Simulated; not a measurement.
Excited configurations of Fr III: one electron is placed in a higher orbital outside [Hg] 6p4. The ground configuration is [Hg] 6p5. Calculated with a radial shooting solver on a logarithmic mesh with Libxc functionals: scalar-relativistic Kohn-Sham, LDA (Slater exchange, Perdew-Wang correlation), spin-polarised, spherical densities, finite nucleus; open shells are filled with parallel spins first (spin-orbit coupling, left out, can overturn this in heavy ions); Fermi nuclear charge, rms radius 5.6951 fm. Excitation = E - E(ground); binding = E(ion) - E, where the ion is the core of charge +3; n* = 3/sqrt(2 binding) in atomic units, and the quantum defect is n - n*.

| outer orbital | excitation (eV) | binding (eV) | n* | quantum defect | eigenvalue (eV) | <r> (bohr) |
|---|---|---|---|---|---|---|
| 5f | 18.907 | 12.591 | 3.119 | 1.881 | -8.454 | 2.628 |
| 6f | 24.294 | 7.203 | 4.123 | 1.877 | -5.892 | 6.680 |
| 7s | 14.546 | 16.952 | 2.688 | 4.312 | -14.417 | 3.863 |
| 7p | 18.727 | 12.771 | 3.096 | 3.904 | -10.837 | 4.760 |
| 7d | 23.062 | 8.436 | 3.810 | 3.190 | -7.138 | 6.666 |
| 7f | 26.704 | 4.794 | 5.054 | 1.946 | -4.041 | 11.16 |

Estimate the row for 6d.

Answer. excitation (eV) 15.042; binding (eV) 16.456; n* 2.728; quantum defect 3.272; eigenvalue (eV) -13.115; <r> (bohr) 3.150. The Delta-SCF ionisation energy is 31.498 eV (NIST Atomic Spectra Database: 34 eV, semi-empirical). Self-interaction in the functional shifts the binding energies and quantum defects, so they are the method's values and not measured ones. Open shells are spherical and high-spin; term and fine-structure splittings are not resolved. Spin-orbit splitting is averaged out at the scalar-relativistic level.

Run times: 9 timed runs behind this took 0.31 to 0.36 s of wall time each (median 0.33 s), on one thread (processor not recorded).
